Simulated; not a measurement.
The numbers below are computed, except where a source is named.
Rf2+, 102 electrons, occupied as [Rn] 5f14 7s2. Code: a radial shooting solver on a logarithmic mesh with Libxc functionals. Model: Dirac Kohn-Sham, PW91, spin-unpolarised, spherical densities, finite nucleus; Fermi nuclear charge, rms radius 5.95 fm (estimated from 0.836 A^(1/3) + 0.57 fm).

Spin-orbit splittings of the eigenvalues, e(l+1/2) - e(l-1/2), with zeta = 2 splitting/(2l+1) and mean radii in bohr:

| shell | occ. | splitting (eV) | zeta (eV) | <r> j=l-1/2 | <r> j=l+1/2 |
|---|---|---|---|---|---|
| 2p | 6 | 7193 | 4795 | 0.03662 | 0.04863 |
| 3p | 6 | 1709 | 1140 | 0.1130 | 0.1344 |
| 3d | 10 | 317.5 | 127.0 | 0.1150 | 0.1211 |
| 4p | 6 | 472.1 | 314.8 | 0.2575 | 0.2977 |
| 4d | 10 | 81.69 | 32.68 | 0.2903 | 0.3016 |
| 4f | 14 | 23.21 | 6.632 | 0.2826 | 0.2879 |
| 5p | 6 | 126.5 | 84.37 | 0.5390 | 0.6223 |
| 5d | 10 | 18.47 | 7.390 | 0.6731 | 0.7008 |
| 5f | 14 | 2.998 | 0.8565 | 0.9245 | 0.9530 |
| 6p | 6 | 20.79 | 13.86 | 1.254 | 1.515 |

Cost: the run behind this needed 0.23 s of wall time on one thread (processor not recorded).
